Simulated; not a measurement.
Reaction (ligand exchange at the Si–S bond): `N[SiH2]SS` + `BNC` → `BN(C)[SiH2]N` + `SS`

Program: an electronic-structure code. Geometries: PBE0-D4/def2-TZVP. ΔE: electronic, gas phase. CCSD(T)/CBS adds triple-zeta CCSD(T) − MP2 to the extrapolated MP2 energy (def2 sets, frozen cores). This one scheme is used for every species. Functionals use def2-TZVPP. B3LYP here is the variant with VWN-RPA as its local correlation; programs differ in this. One conformer a species, not always the lowest.

`N[SiH2]SS`:

Cartesian coordinates in Å:
```
N 0.912 0.748 -0.814
Si -0.179 -0.565 -0.804
S -1.759 -0.502 0.663
S -0.548 -0.537 2.335
H 0.608 1.672 -1.073
H 1.658 0.779 -0.139
H 0.615 -1.790 -0.557
H -0.921 -0.597 -2.090
H -0.386 0.792 2.479
```

`BNC`:

```xyz
9

B    -1.238    0.390   -0.547
N    -0.323   -0.392    0.134
C     1.077   -0.105    0.345
H    -0.871    1.424   -1.030
H    -2.370    0.009   -0.635
H    -0.627   -1.263    0.541
H     1.318    0.848   -0.124
H     1.317   -0.035    1.410
H     1.716   -0.877   -0.096
```

`BN(C)[SiH2]N`:

Cartesian coordinates in Å:
```
B 1.160 -0.240 1.170
N 0.551 -0.158 -0.079
C 1.282 -0.447 -1.307
Si -1.133 0.290 -0.336
N -2.045 0.642 1.058
H 2.317 -0.556 1.240
H 0.527 0.005 2.157
H 1.296 0.423 -1.973
H 2.311 -0.718 -1.072
H 0.822 -1.277 -1.855
H -1.772 -0.850 -1.044
H -1.123 1.492 -1.210
H -1.876 1.494 1.569
H -2.317 -0.100 1.683
```

`SS`:

Cartesian coordinates in Å:
```
S 0.339 -0.676 0.833
S -0.979 0.050 -0.553
H 1.436 -0.742 0.054
H -0.797 1.367 -0.334
```

| level | ΔE (kcal/mol) | difference from CCSD(T)/CBS |
| --- | --- | --- |
| r2SCAN-D4 | 6.7 | 1.0 |
| PBE0-D4 | 7.4 | 1.7 |
| B3LYP-D4 | 6.1 | 0.4 |
| ωB97M-V | 5.4 | -0.3 |
| r2SCAN | 6.8 | 1.1 |
| PBE0 | 7.6 | 1.9 |
| SCS-MP2/def2-TZVPP | 4.6 | -1.1 |
| CCSD(T)/def2-TZVPP | 4.5 | -1.2 |
| MP2/def2-QZVPP | 5.8 | 0.1 |
| SCS-MP2/def2-QZVPP | 5.2 | -0.5 |
| CCSD(T)/CBS | 5.7 | 0 |

Largest T1 diagnostic among the species: 0.012.

From PBE to PBE0 (25 % exact exchange), in def2-TZVPP and without D4, ΔE moves by −0.8 kcal/mol.

CCSD(T)/CBS has its own doubt, a few kJ/mol and more with outer-core shells, so smaller differences from it don't rank the levels.

Wall-clock times of runs on species here (4 to 14 atoms): PBE0-D4/def2-TZVPP single point (4 runs), 0.65 to 4.6 s each on 2 to 4 threads; r2SCAN-D4/def2-TZVPP single point (4 runs), 1.5 to 7.5 s each on 2 to 4 threads; wB97M-V/def2-TZVPP single point (4 runs), 2.6 to 17 s each on 2 to 4 threads; CCSD(T)/def2-QZVPP single point, 21 s on 2 threads; MP2/def2-QZVPP single point (3 runs), 4.6 to 34 s each on 2 to 4 threads; CCSD(T)/def2-TZVPP single point (4 runs), 2.1 s to 3.9 min each on 2 to 4 threads. The processor was Arm Neoverse V2. The hosts were shared with other jobs. The program was a development build.
